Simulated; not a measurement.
The numbers below are computed, except where a source is named.
Ionisation of Ac, [Rn] 6d1 7s2, to Ac+, [Rn] 7s2, under several functionals. Scalar-relativistic Kohn-Sham, spin-polarised, spherical densities, finite nucleus; open shells are filled with parallel spins first (spin-orbit coupling, left out, can overturn this in heavy ions); a radial shooting solver on a logarithmic mesh with Libxc functionals.

XLYP: E(Ac) (hartree) -25693.9356; Exc (hartree) -447.0582; IE (eV) 5.048; -e(HOMO) (eV) 2.230; <r> HOMO (bohr) 3.549; IE error (eV) -0.332
exchange-only LDA: E(Ac) (hartree) -25669.0848; Exc (hartree) -422.2494; IE (eV) 4.418; -e(HOMO) (eV) 1.737; <r> HOMO (bohr) 3.641; IE error (eV) -0.962
SOGGA: E(Ac) (hartree) -25684.3592; Exc (hartree) -437.5499; IE (eV) 5.191; -e(HOMO) (eV) 2.402; <r> HOMO (bohr) 3.515; IE error (eV) -0.189
TASK exchange with Perdew-Wang LDA correlation: E(Ac) (hartree) -25692.2557; Exc (hartree) -441.7267; IE (eV) 4.763; -e(HOMO) (eV) 2.195; <r> HOMO (bohr) 3.449; IE error (eV) -0.618
B86b exchange with PBE correlation: E(Ac) (hartree) -25693.1205; Exc (hartree) -446.2713; IE (eV) 5.253; -e(HOMO) (eV) 2.456; <r> HOMO (bohr) 3.521; IE error (eV) -0.127
exchange-only PBE: E(Ac) (hartree) -25686.0168; Exc (hartree) -439.1095; IE (eV) 4.483; -e(HOMO) (eV) 1.816; <r> HOMO (bohr) 3.667; IE error (eV) -0.897

NIST Atomic Spectra Database: 5.380 eV (measured). Closest: B86b exchange with PBE correlation. The Delta-SCF values span 0.84 eV, the total energies 24.85 hartree. The highest occupied level is 6d. Open shells are spherical and high-spin; term and fine-structure splittings are not resolved. Spin-orbit splitting is averaged out at the scalar-relativistic level.

Timing: 12 timed runs behind this took 0.31 to 0.39 s of wall time each (median 0.34 s), on one thread (processor not recorded).
